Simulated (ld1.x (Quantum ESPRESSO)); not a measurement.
# Before and after: TM potential for astatine

```json
{
  "Element": "At",
  "Generator": "ld1.x (Quantum ESPRESSO) 7.5",
  "Type": "norm-conserving Troullier–Martins (Kleinman–Bylander form)",
  "Functional": "PBE",
  "Relativity": "scalar-relativistic",
  "Frozen core": "[Xe] 4f14",
  "Valence charge": "17",
  "Reference configuration": "5d10 6s2 6p3 (charge +2)",
  "Partial waves": "6s (bound): rc 1.40 bohr; 6p (bound): rc 1.85 bohr; 5d (bound): rc 1.15 bohr",
  "Local potential": "all-electron potential smoothed inside 1.10 bohr (lloc = -2)",
  "Core correction": "Bessel-smoothed model core inside 0.55 bohr"
}
```

Change: core correction none.

Cutoffs: the cutoffs (Ry, on a coarse ladder) from which the occupation-weighted sum of valence levels, in a spherical-Bessel basis at the reference potential, stays within 10 and 1 mRy of its value at 400 Ry; they do not see the model core or the augmentation charge, which bear on the density cutoff. Errors are all-electron minus pseudo energies relative to the spin-unpolarised reference configuration.

Q: What does the change do?

A: The potential gets neither clearly harder nor softer (110 Ry and 200 Ry → 110 Ry and 200 Ry); both files keep a bound ghost (p, s); of the 7 tests that both files solve, the error grows in 2 and shrinks in 3 by more than 15 % and 0.3 meV (median size 10.0 → 7.9 meV).

```tsv
quantity	base	changed
cutoff, loose	110 Ry	110 Ry
cutoff, tight	200 Ry	200 Ry
bound ghosts	s, p	s, p
error for 5d10 6s2 6p5, meV [ΔE -29.19 eV]	+6.6	+8.4
error for 5d10 6s2 6p4, meV [ΔE -18.70 eV]	+7.1	+7.9
error for 5d10 6s2 6p2, meV [ΔE 27.63 eV]	-16	-14
error for 5d10 6s2 6p1, meV [ΔE 64.74 eV]	-39	-23
error for 5d10 6s2 6p5.3, meV [ΔE -30.86 eV]	+5.4	+7.4
error for 5d10 6s1 6p5, meV [ΔE -5.16 eV]	-11	+2.7
error for 5d10 6s1 6p6, meV [ΔE -16.32 eV]	-10.0	+4.4
s: phases at 1.99 bohr within 0.05 rad from the reference energy up to (Ry; the scan ends near 5)	4.2	4.2
p: phases at 1.99 bohr within 0.05 rad from the reference energy up to (Ry; the scan ends near 5)	to the end of the scan	to the end of the scan
d: phases at 1.99 bohr within 0.05 rad from the reference energy up to (Ry; the scan ends near 5)	to the end of the scan	to the end of the scan
```

 A true bound ghost makes a file unfit for plane-wave use even where its test errors are small: the radial tests pick states by their node count and pass the ghost by.

Of two timed runs behind this, the shorter needed 1.8 s of wall time and the longer 2.7 s, on one thread (processor not recorded).
